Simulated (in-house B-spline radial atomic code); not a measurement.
A calculation on U IX (U8+) (with a hole in an inner shell): its settings, and results tabulated from the run. All numbers are computed (Dirac-Hartree-Fock, average of the jj configuration; Fermi nucleus of rms radius 5.8571 fm) with an all-electron radial atomic-structure program (B-spline basis), not measured.

In the input, a minus or plus after the letter marks the j = l - 1/2 or j = l + 1/2 subshell.

Command:
```bash
python run_scf.py task.json out
```
Settings (nuclear radius in fm, mass in u):
```
Z                92
configuration    1s2 2s2 2p6 3s2 3p6 3d10 4s2 4p6 4d-4 4d+5 4f14 5s2 5p6 5d10 6s2 6p5
hamiltonian      dirac
method           hf
spin_polarised   False
nucleus          fermi
rms_radius       5.8571
atomic_mass      238.05079
speed_of_light   137.035999084
```

Output (hartree, bohr):
```
 radial grid: 67 intervals, B-splines of order 8, outer radius 22.069 bohr

 iter        energy (Eh)    residual
    1      -27991.546254    1.74e+00
    2      -28008.954615    4.49e-01
    3      -28011.273098    1.40e-01
    4      -28011.463508    4.86e-02
    5      -28011.489011    1.29e-02
    6      -28011.490910    4.34e-03
    7      -28011.491069    2.92e-04
    8      -28011.491070    2.56e-05
    9      -28011.491070    1.11e-06
   10      -28011.491070    8.35e-08

 total energy                    -28011.49107
 kinetic                           34244.8143
 electron-nucleus                 -71840.8053
 electron-electron                  9584.4999

 first-order corrections (not in the total)
   Gaunt                            42.0019
   retardation                      -4.4268
   frequency dependence             -1.0046
   self-energy                      33.8867
   Uehling                          -8.4420
   Wichmann-Kroll                    0.4497
   recoil                            0.0368

 orbital      occ     eigenvalue          <r>       <r^2>       <1/r>       <r^4>     <1/r^3>       r_max    small
 1s1/2      2.000     -4284.5327    0.0136584 0.000262036     122.408 1.96362e-07           -    0.008132  1.27e-01
 2s1/2      2.000      -811.6101    0.0565268  0.00385742     30.9602 2.66281e-05           -     0.04855  3.00e-02
 2p1/2      2.000      -781.8673    0.0458326  0.00266423     30.8799 1.53016e-05           -      0.0347  3.01e-02
 2p3/2      4.000      -641.0276    0.0560172  0.00382572     22.7771 2.88213e-05     35256.9     0.04359  2.55e-02
 3s1/2      2.000      -211.9596     0.147003   0.0248951     11.2823 0.000942999           -      0.1369  1.03e-02
 3p1/2      2.000      -198.4708     0.138238   0.0224098     11.1791 0.000803158           -      0.1269  1.03e-02
 3p3/2      4.000      -165.6602     0.156463   0.0284821     9.04626  0.00127349     8782.18      0.1444  8.93e-03
 3d3/2      4.000      -144.4052     0.135136   0.0214374     8.92868 0.000811455      1554.8      0.1112  8.78e-03
 3d5/2      6.000      -137.7515     0.140689   0.0231165     8.48974 0.000932529     1196.67       0.116  8.43e-03
 4s1/2      2.000       -59.3691     0.318964    0.114913     4.83663   0.0188862           -      0.3045  3.74e-03
 4p1/2      2.000       -53.2941     0.317419    0.114712     4.72656   0.0192518           -      0.3007  3.64e-03
 4p3/2      4.000       -44.4557     0.352143    0.140857     4.01638   0.0288933     2341.53      0.3339  3.16e-03
 4d3/2      4.000       -34.7839     0.348616    0.139975     3.83486   0.0301126     391.276      0.3219  2.95e-03
 4d5/2      5.000       -33.1421     0.361215    0.150411     3.67153   0.0352083     293.016      0.3323  2.81e-03
 4f5/2      6.000       -20.2570     0.347737    0.141124     3.41068   0.0350899     72.2755      0.2825  2.47e-03
 4f7/2      8.000       -19.7529     0.352889     0.14522     3.35535   0.0370936     67.8404      0.2866  2.42e-03
 5s1/2      2.000       -17.1271     0.661896    0.488799     2.14922    0.332424           -      0.6306  1.20e-03
 5p1/2      2.000       -14.6172     0.687209    0.529276     2.04362     0.39698           -       0.648  1.11e-03
 5p3/2      4.000       -12.4730     0.757903    0.643267     1.78905    0.586007      555.41      0.7141  9.55e-04
 5d3/2      4.000        -8.6010     0.834003    0.785821     1.59021    0.908438      79.437      0.7655  7.84e-04
 5d5/2      6.000        -8.2511     0.857056    0.831282     1.55077     1.01862     61.7633      0.7895  7.69e-04
 6s1/2      2.000        -5.7982      1.35631     2.03899    0.988098     5.69182           -        1.29  3.55e-04
 6p1/2      1.667        -4.8963      1.44905     2.33238    0.920567     7.50334           -       1.372  3.19e-04
 6p3/2      3.333        -4.3861      1.58512     2.78674    0.824294     10.6462     130.092       1.507  2.73e-04
```

Time taken, with all properties: 1.6 s on 1 thread of Arm Neoverse V1 (shared host).

For the Dirac Hamiltonian the kinetic term is c α·p + (β - 1)c².
